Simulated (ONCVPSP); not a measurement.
# Pseudopotentials across the periodic table

Generated with ld1.x 7.5 (TM, RRKJ, ultrasoft, PAW), atompaw 4.2 or ONCVPSP 4.0.1. The cutoff is in Ry: for ld1.x and atompaw files where the sum of valence levels is converged to 10 mRy in a Bessel basis, for ONCV files where the hardest occupied wave has 1 mHa per electron of residual kinetic energy. The error is the largest all-electron minus pseudo excitation energy over each file’s own test configurations (ionisations up to +4, promotions, holes and added fractions of an electron), all of which were solved. The labels leave out finer settings (local radius, basis sizes, second energies), which also bear on the numbers. Spin-polarised tests are not counted. The rows are a selection from randomly drawn settings: files with unsolved tests, undetermined cutoffs or missed reference levels are left out.

A true bound ghost makes a file unfit for plane-wave use even where its test errors are small: the radial tests pick states by their node count and pass the ghost by.

```csv
element,potential,cutoff (Ry),largest error (meV),bound ghosts
C,"ONCV, BLYP, scalar-relativistic, rc 1.30/2.60 (sp), local smoothed, core correction yes, reference 2s2 2p2, qcut 4.5/5.2, projectors 2/2",76,+1497,none
Ba,"ONCV, LDA (Perdew-Wang 92), scalar-relativistic, rc 2.70/2.60/2.45 (spd), local d, core correction yes, reference 5s2 5p6 6s1.75, qcut 4.2/5.1/4.5, projectors 2/2/0",13,-51,none
Hf,"ONCV, LDA (Perdew-Wang 92), non-relativistic, rc 1.95/1.65/2.20 (spd), local smoothed, core correction no, reference 5s2 5p6 5d2 6s2, qcut 7.4/8.6/7.5, projectors 3/2/2",48,+5.8,none
Bi,"ONCV, PBE, fully relativistic, rc 1.95/2.40/1.10 (spd), local smoothed, core correction no, reference 5d10 6s2 6p3, qcut 3/2.9/9.8, projectors 3/3/1",66,+8.7,"s, p1/2"
```

**Question.** Fill in the row for Pu: ONCV, PBE, scalar-relativistic, rc 2.40/2.80/2.95/1.80 (spdf), local smoothed, core correction no, reference 5f5 6s2 6p6 6d1 7s2, qcut 3.9/6/3.5/8.7, projectors 2/2/2/2.

**Answer.** cutoff 66 Ry, largest error +30 meV, bound ghosts: none.

**Question.** Fill in the row for Lr: ONCV, LDA (Perdew-Wang 92), scalar-relativistic, rc 1.65/2.05/2.90 (spd), local smoothed, core correction yes, reference 6s2 6p6 6d1 7s0.5, qcut 6.5/7.7/4.6, projectors 3/2/2.

**Answer.** cutoff 35 Ry, largest error +28 meV, bound ghosts: none.

**Question.** Fill in the row for Pd: ONCV, PBE, scalar-relativistic, rc 1.30/1.75/1.85/1.95 (spdf), local smoothed, core correction no, reference 4s2 4p6 4d8, qcut 8.2/6.8/7/5.3, projectors 2/3/1/2.

**Answer.** cutoff 54 Ry, largest error +5.6 meV, bound ghosts: none.

Run times: 7 timed runs behind this took 2 to 10 s of wall time each (median 5.3 s), on one thread (processor not recorded).
